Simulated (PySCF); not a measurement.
Electrostatic solvation of a mixed set.

Computed with PySCF at wB97X-D/pcSseg-2, non-relativistic, each on one gas-phase PBE0-D3(BJ)/def2-TZVP geometry that isn't relaxed in the solvent. The solvent is an IEF-PCM continuum (cavity from Bondi-type radii × 1.2). Only the electrostatic response of the medium enters.

Task: Order them by E(solvent) − E(gas) in chloroform (ε = 4.711), most negative first (kJ/mol).
A. `[CH3:1][C:2](=[O:3])[c:4]1[cH:5][cH:6][o:7][cH:8]1` with C1–C2–C4–C5 0°
B. `[OH:1][CH:2]1[CH2:3][CH2:4][CH2:5][CH2:6]1` with H–O1–C2–C3 -65°, O1–C2–C3–C4 -79°, C2–C3–C4–C5 -44°, C3–C4–C5–C6 34°, C4–C5–C6–C2 -12°
C. `[CH3:1][CH2:2][CH2:3][C:4]([CH3:5])=[O:6]` with C1–C2–C3–C4 177°, C2–C3–C4–C5 175°
D. `[CH2:1]1[CH2:2][CH2:3][O:4][CH2:5][CH2:6]1` with C6–C1–C2–C3 52°, C1–C2–C3–O4 -56°, C2–C3–O4–C5 60°, C3–O4–C5–C6 -60°
E. `[CH3:1][CH2:2][CH2:3][CH2:4][CH:5]=[O:6]` with C1–C2–C3–C4 180°, C2–C3–C4–C5 -179°, C3–C4–C5–O6 0° (pentanal)

Result: A (-20.6), C (-16.8), E (-15.3), B (-12.9), D (-9.0).

| SMILES | charge | ΔE (kJ/mol) | polarisation term (kJ/mol) | HOMO shift (eV) | dipole gas (D) | dipole solvent (D) | atoms |
| --- | --- | --- | --- | --- | --- | --- | --- |
| CC(=O)c1ccoc1 | 0 | -20.6 | -23.4 | +0.09 | 3.24 | 4.05 | 14 |
| CCCC(C)=O | 0 | -16.8 | -19.6 | -0.09 | 2.87 | 3.65 | 16 |
| CCCCC=O | 0 | -15.3 | -17.8 | -0.05 | 2.81 | 3.48 | 16 |
| OC1CCCC1 | 0 | -12.9 | -14.3 | 0.00 | 1.52 | 1.91 | 16 |
| C1CCOCC1 | 0 | -9.0 | -10.0 | -0.02 | 1.51 | 1.87 | 16 |

The polarisation term is half the interaction of the solute with the induced surface charges.

wB97X-D is run here without its empirical dispersion term; that term would change no orbital, density or response property at a fixed geometry.

Cost: 10 timed runs behind this (wB97X-D/pcSseg-2 NMR shielding; inputs of 14 to 16 atoms) needed 58 s to 1.8 min of wall time each (median 85 s), on one thread of various Arm Neoverse and Intel Xeon processors. The hosts were shared, so the times are rough.
